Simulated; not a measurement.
Results of a calculation; reference values are marked as such.
Coulomb parameter of the 5d shell of neutral tungsten in the model configuration [Xe] 4f14 5d5 6s1, as a second difference U = [E(n + 0.5) + E(n - 0.5) - 2 E(n)] / (0.5)^2 with all orbitals relaxed. "Bare": the charge of the atom changes with n. "Screened": the 6s shell takes up the change at fixed total charge, which measures U(5d,5d) + U(6s,6s) - 2 U(5d,6s). Code: a radial shooting solver on a logarithmic mesh with Libxc functionals. Model: scalar-relativistic Kohn-Sham, r2SCAN, spin-unpolarised, spherical densities, finite nucleus; meta-GGA in the generalised Kohn-Sham scheme; Fermi nuclear charge, rms radius 5.3658 fm. Estimate both.

Answer. U(bare) = 7.260 eV, U(screened by 6s) = 0.342 eV, against the Slater integral F0(5d,5d) = 11.538 eV with frozen orbitals. The step up makes a negative ion, whose loosely bound charge lowers the bare value.

Timing: 5 timed runs behind this took 0.12 to 0.38 s of wall time each (median 0.12 s), on one thread (processor not recorded).
